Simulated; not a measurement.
Relaxation of Be3O3 (start arrangement: octahedron, atoms in the order Be-O-Be-O-Be-O). Method: PBE0-D3(BJ)/def2-TZVP, restricted.

Input:
```yaml
crystal:
  periodic: [false, false, false]
  atoms:
    - { symbol: Be, position_ang: [0.0, 0.0, 1.1593] }
    - { symbol: O, position_ang: [1.1546, 0.0, 0.0] }
    - { symbol: Be, position_ang: [0.0, 1.1546, 0.0] }
    - { symbol: O, position_ang: [-1.1546, 0.0, 0.0] }
    - { symbol: Be, position_ang: [0.0, -1.1546, 0.0] }
    - { symbol: O, position_ang: [0.0, 0.0, -1.1593] }
basis:
  gaussian: { orbitals: def2-TZVP }
hamiltonian:
  xc: pbe0
  dispersion: d3bj
magnetization:
  spin_polarized: false
relax:
  f_tol: 0.004
  max_steps: 150
  escape_saddle: false
```

Output:

```
[...]
relax step   1: F+E_penalty+E_count = -7330.29533587 eV  Δ(F+E_penalty+E_count) = +0.000e0 eV  max|allowed force component| = 8.092e0 eV/Å  Δτ_max = 0.0000 Å  (437 SCF iters, accepted)
these checks for a lower state are left out or cut short: starts, cluster_reference, orbital_swaps, neighbouring_geometries, increment
integrals: 0.06 GiB planned
876 factors; their error is unknown
mean field: 0.56 GiB planned
mean field evaluation 128: about -7334.1371 eV, gradient 4.4e-1 eV
mean field -7334.58918129 eV, -269.5411808494 hartree, gradient 4.8e-5 eV, S^2 0.000000; 1 other end points of the search recorded, 0 dependent functions left out
the calculation of the forces begins
reference -7334.58922061 eV, -269.5411822944 hartree; 18, 18 occupied and 132, 132 virtual orbitals, 876 factors
WARN: the results are in doubt because the forces break the atoms' symmetry
relax step   2: F+E_penalty+E_count = -7334.71370749 eV  Δ(F+E_penalty+E_count) = -4.418e0 eV  max|allowed force component| = 8.336e0 eV/Å  Δτ_max = 0.1669 Å  (161 SCF iters, accepted)
these checks for a lower state are left out or cut short: starts, cluster_reference, orbital_swaps, neighbouring_geometries, increment
integrals: 0.06 GiB planned
876 factors; their error is unknown
mean field: 0.56 GiB planned
mean field -7338.66645347 eV, -269.6910178384 hartree, gradient 6.5e-5 eV, S^2 0.000000; 0 other end points of the search recorded, 0 dependent functions left out
the calculation of the forces begins
reference -7338.66649421 eV, -269.6910193354 hartree; 18, 18 occupied and 132, 132 virtual orbitals, 876 factors
relax step   3: F+E_penalty+E_count = -7338.79058566 eV  Δ(F+E_penalty+E_count) = -4.077e0 eV  max|allowed force component| = 6.145e0 eV/Å  Δτ_max = 0.1951 Å  (63 SCF iters, accepted)
these checks for a lower state are left out or cut short: starts, cluster_reference, orbital_swaps, neighbouring_geometries, increment
integrals: 0.06 GiB planned
876 factors; their error is unknown
mean field: 0.55 GiB planned
mean field evaluation 160: about -7342.2175 eV, gradient 1.8e-1 eV
mean field -7342.21758401 eV, -269.8215194786 hartree, gradient 1.3e-5 eV, S^2 0.000000; 0 other end points of the search recorded, 0 dependent functions left out
the calculation of the forces begins
reference -7342.21762588 eV, -269.8215210173 hartree; 18, 18 occupied and 132, 132 virtual orbitals, 876 factors
relax step   4: F+E_penalty+E_count = -7342.34097283 eV  Δ(F+E_penalty+E_count) = -3.550e0 eV  max|allowed force component| = 3.533e0 eV/Å  Δτ_max = 0.1953 Å  (48 SCF iters, accepted)
these checks for a lower state are left out or cut short: starts, cluster_reference, orbital_swaps, neighbouring_geometries, increment
integrals: 0.06 GiB planned
876 factors; their error is unknown
mean field: 0.55 GiB planned
mean field -7342.98672922 eV, -269.8497850435 hartree, gradient 2.1e-5 eV, S^2 0.000000; 0 other end points of the search recorded, 0 dependent functions left out
the calculation of the forces begins
reference -7342.98677208 eV, -269.8497866187 hartree; 18, 18 occupied and 132, 132 virtual orbitals, 876 factors
relax step   5: F+E_penalty+E_count = -7343.10935935 eV  Δ(F+E_penalty+E_count) = -7.684e-1 eV  max|allowed force component| = 1.654e0 eV/Å  Δτ_max = 0.1998 Å  (39 SCF iters, accepted)
these checks for a lower state are left out or cut short: starts, cluster_reference, orbital_swaps, neighbouring_geometries, increment
integrals: 0.06 GiB planned
876 factors; their error is unknown
mean field: 0.55 GiB planned
mean field -7343.14875277 eV, -269.8557392992 hartree, gradient 1.3e-5 eV, S^2 0.000000; 0 other end points of the search recorded, 0 dependent functions left out
the calculation of the forces begins
reference -7343.14879510 eV, -269.8557408549 hartree; 18, 18 occupied and 132, 132 virtual orbitals, 876 factors
relax step   6: F+E_penalty+E_count = -7343.27159253 eV  Δ(F+E_penalty+E_count) = -1.622e-1 eV  max|allowed force component| = 7.140e-1 eV/Å  Δτ_max = 0.0545 Å  (35 SCF iters, accepted)
these checks for a lower state are left out or cut short: starts, cluster_reference, orbital_swaps, neighbouring_geometries, increment
integrals: 0.06 GiB planned
876 factors; their error is unknown
mean field: 0.55 GiB planned
mean field -7343.17035298 eV, -269.8565330926 hartree, gradient 2.0e-5 eV, S^2 0.000000; 0 other end points of the search recorded, 0 dependent functions left out
the calculation of the forces begins
reference -7343.17039516 eV, -269.8565346426 hartree; 18, 18 occupied and 132, 132 virtual orbitals, 876 factors
relax step   7: F+E_penalty+E_count = -7343.29330572 eV  Δ(F+E_penalty+E_count) = -2.171e-2 eV  max|allowed force component| = 5.735e-1 eV/Å  Δτ_max = 0.0356 Å  (34 SCF iters, accepted)
these checks for a lower state are left out or cut short: starts, cluster_reference, orbital_swaps, neighbouring_geometries, increment
integrals: 0.06 GiB planned
876 factors; their error is unknown
mean field: 0.55 GiB planned
mean field evaluation 192: about -7343.1746 eV, gradient 9.8e-3 eV
mean field -7343.18837618 eV, -269.8571954327 hartree, gradient 1.7e-5 eV, S^2 0.000000; 0 other end points of the search recorded, 0 dependent functions left out
the calculation of the forces begins
reference -7343.18841827 eV, -269.8571969795 hartree; 18, 18 occupied and 132, 132 virtual orbitals, 876 factors
relax step   8: F+E_penalty+E_count = -7343.31128254 eV  Δ(F+E_penalty+E_count) = -1.798e-2 eV  max|allowed force component| = 3.193e-1 eV/Å  Δτ_max = 0.0134 Å  (34 SCF iters, accepted)
these checks for a lower state are left out or cut short: starts, cluster_reference, orbital_swaps, neighbouring_geometries, increment
integrals: 0.06 GiB planned
876 factors; their error is unknown
mean field: 0.55 GiB planned
mean field -7343.19832161 eV, -269.8575609205 hartree, gradient 2.1e-5 eV, S^2 0.000000; 0 other end points of the search recorded, 0 dependent functions left out
the calculation of the forces begins
reference -7343.19836353 eV, -269.8575624610 hartree; 18, 18 occupied and 132, 132 virtual orbitals, 876 factors
relax step   9: F+E_penalty+E_count = -7343.32122157 eV  Δ(F+E_penalty+E_count) = -9.939e-3 eV  max|allowed force component| = 4.562e-2 eV/Å  Δτ_max = 0.0396 Å  (34 SCF iters, accepted)
these checks for a lower state are left out or cut short: starts, cluster_reference, orbital_swaps, neighbouring_geometries, increment
integrals: 0.06 GiB planned
876 factors; their error is unknown
mean field: 0.55 GiB planned
mean field -7343.19838466 eV, -269.8575632377 hartree, gradient 1.7e-5 eV, S^2 0.000000; 0 other end points of the search recorded, 0 dependent functions left out
the calculation of the forces begins
reference -7343.19842658 eV, -269.8575647781 hartree; 18, 18 occupied and 132, 132 virtual orbitals, 876 factors
relax step  10: F+E_penalty+E_count = -7343.32128818 eV  Δ(F+E_penalty+E_count) = -6.661e-5 eV  max|allowed force component| = 4.026e-3 eV/Å  Δτ_max = 0.0019 Å  (35 SCF iters, accepted)
these checks for a lower state are left out or cut short: starts, cluster_reference, orbital_swaps, neighbouring_geometries, increment
integrals: 0.06 GiB planned
876 factors; their error is unknown
mean field: 0.55 GiB planned
mean field -7343.19838562 eV, -269.8575632728 hartree, gradient 4.0e-5 eV, S^2 0.000000; 0 other end points of the search recorded, 0 dependent functions left out
the calculation of the forces begins
reference -7343.19842753 eV, -269.8575648131 hartree; 18, 18 occupied and 132, 132 virtual orbitals, 876 factors
relax step  11: F+E_penalty+E_count = -7343.32128887 eV  Δ(F+E_penalty+E_count) = -6.926e-7 eV  max|allowed force component| = 4.892e-4 eV/Å  Δτ_max = 0.0002 Å  (22 SCF iters, accepted)
integrals: 0.06 GiB planned
876 factors; their error is unknown
mean field: 0.55 GiB planned
mean field evaluation 224: about -7337.8364 eV, gradient 5.1e1 eV
mean field -7343.19838562 eV, -269.8575632728 hartree, gradient 4.0e-5 eV, S^2 0.000000; 1 other end points of the search recorded, 0 dependent functions left out
the calculation of the forces begins
reference -7343.19842753 eV, -269.8575648131 hartree; 18, 18 occupied and 132, 132 virtual orbitals, 876 factors
Total energy: -7343.32133079 eV, -269.8620814245 hartree
Atom 0 at     0.008049     0.000000     1.412729 Å, force     0.000302    -0.000000     0.000126 eV/Å
Atom 1 at     1.179376    -0.000000     0.566671 Å, force     0.000171    -0.000000     0.000153 eV/Å
Atom 2 at    -0.002603     0.858727    -0.457313 Å, force     0.000011    -0.000331    -0.000276 eV/Å
Atom 3 at    -1.172836    -0.000000     0.580096 Å, force    -0.000489    -0.000000    -0.000050 eV/Å
Atom 4 at    -0.002603    -0.858727    -0.457313 Å, force     0.000011     0.000331    -0.000276 eV/Å
Atom 5 at    -0.009384     0.000000    -1.644869 Å, force    -0.000005    -0.000000     0.000324 eV/Å
Dipole moment:     0.005509     0.000000     0.964671 e Å
```

Vibrations at the relaxed geometry, end of the output:

```
the calculation of the forces begins
reference -7343.19835408 eV, -269.8575621139 hartree; 18, 18 occupied and 132, 132 virtual orbitals, 876 factors
WARN: phonons: modes at or below zero, which the zero-point energy, F, S and C_V leave out: 1, the lowest at -421.52 cm⁻¹ …
Total energy: -7343.32133079 eV, -269.8620814245 hartree
Atom 0 at     0.008049     0.000000     1.412729 Å, force     0.000299     0.000000     0.000121 eV/Å
Atom 1 at     1.179376     0.000000     0.566671 Å, force     0.000171    -0.000000     0.000154 eV/Å
Atom 2 at    -0.002603     0.858727    -0.457313 Å, force     0.000010    -0.000329    -0.000278 eV/Å
Atom 3 at    -1.172836     0.000000     0.580096 Å, force    -0.000486    -0.000000    -0.000048 eV/Å
Atom 4 at    -0.002603    -0.858727    -0.457313 Å, force     0.000010     0.000329    -0.000278 eV/Å
Atom 5 at    -0.009384     0.000000    -1.644869 Å, force    -0.000005     0.000000     0.000328 eV/Å
Dipole moment:     0.005509    -0.000000     0.964672 e Å
Vibrations: -421.52 295.27 335.79 450.74 525.40 577.55 629.99 963.65 987.24 1088.76 1222.39 1257.13 cm⁻¹, zero-point energy 0.516636 eV
```

Outcome: the network of the start is kept, and the end is three-dimensional, 8 bonds (1 Be with 2 neighbours, 2 Be with 3 neighbours, 1 O with 2 neighbours, 2 O with 3 neighbours); first-order saddle, 422i cm⁻¹. The multiplicity was held at 1; other spin states were not compared, and one may lie lower. The symmetry of the start probably held the run here. Following the imaginary mode down leads 381.4 kJ/mol lower, to a minimum (planar, 9 bonds (3 Be with 4 neighbours, 3 O with 2 neighbours); D3h). Bonds are judged by distance (1.2 times the sum of covalent radii, 1.32 for bridging hydrogen, 1.5 where pieces are held stiffly; atoms across a flat four-ring of two O, N, S or halogen bridges, and doubly bridged s-block atoms, are not joined).
